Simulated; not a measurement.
Reactions of BrH4InN2 (`[NH2][In]([NH2])[Br]`).

Program: an electronic-structure code. Geometries: PBE0-D4/def2-TZVP. ΔE: electronic, gas phase. CCSD(T)/CBS is the MP2 limit (def2-TZVPP, def2-QZVPP) plus CCSD(T) − MP2 in def2-TZVPP, frozen cores. This one scheme is used for every species, atoms too. DFT in def2-TZVPP. Open shells (•) are unrestricted, without spin–orbit coupling. Spin–orbit coupling would lower the free atoms: clearly for Br; strongly for In. def2 core potentials past Kr. For Br, Ge, In, Te outer-core shells are correlated without core-valence functions, so the limit isn't a true one: a few kJ/mol of doubt a bond, and 10 to 20 or more in all where bonds break to atoms. Scalar relativity is left out up to krypton. Each species was taken in one conformer, which may not be the lowest.

```tsv
reaction	PBE0-D4 (eV)	ωB97M-V (eV)
`[NH2][In]([NH2])[Br]` + H₂S → `[NH2][In]([SH])[Br]` + NH₃	-0.93	-0.88
`[NH2][In]([NH2])[Br]` + H₂O → `[NH2][In]([OH])[Br]` + NH₃	-0.20	-0.21
`[NH2][In]([NH2])[Br]` + `C[CH2][Al]([OH])[Cl]` → `[NH2][In]([NH2])[OH]` + `C[CH2][Al]([Cl])[Br]`	0.96	0.98
`[NH2][In]([NH2])[Br]` + `BCCCl` → `[NH2][In]([NH2])[Cl]` + `BCCBr`	0.12	0.10
`[NH2][In]([NH2])[Br]` → Br• + 4 H• + In• + 2 N•	24.21	24.44
`[NH2][In]([NH2])[Br]` + `S[Si]Cl` → `[NH2][In]([SH])[Br]` + `N[Si]Cl`	-0.96	-1.01
`[NH2][In]([NH2])[Br]` + `[CH3][Ge][NH2]` → `[CH3][In]([NH2])[NH2]` + `[NH2][Ge][Br]`	0.01	0.01
`[NH2][In]([NH2])[Br]` + `NB[SiH2]Cl` → `[NH2][In]([NH2])[NH2]` + `Cl[SiH2]BBr`	2.14	2.13
`[NH2][In]([NH2])[Br]` + `FC([SiH3])[TeH]` → `[NH2][InH][Br]` + `N[SiH2]C(F)[TeH]`	-0.63	-0.65
`[NH2][In]([NH2])[Br]` + `CNC` → `C[N](C)[In]([NH2])[NH2]` + HBr	1.56	1.53
```

(1) Give the CCSD(T)/CBS values in the same order. (Estimate.)

Largest T1 diagnostic: 0.015, for `[NH2][In]([NH2])[OH]`.

## Answers

(1) Computed: -0.85, -0.18, 0.92, 0.10, 24.66, -0.94, 0.06, 2.00, -0.54, 1.44 eV.

Wall times of runs on species here (2 to 16 atoms): PBE0-D4/def2-TZVPP single point (26 runs), 0.2 to 11 s each on 2 to 4 threads, plus one NVIDIA H100 GPU for one of the runs; PBE0-D4/def2-TZVP vibrational analysis (24 runs), 0.8 s to 7.2 min each on 2 to 4 threads, plus one NVIDIA H100 GPU for 2 of the runs. They ran on various AMD EPYC, Arm Neoverse and Intel Xeon processors (where recorded). Some hosts and some GPUs were shared with other jobs. The program was a development build.
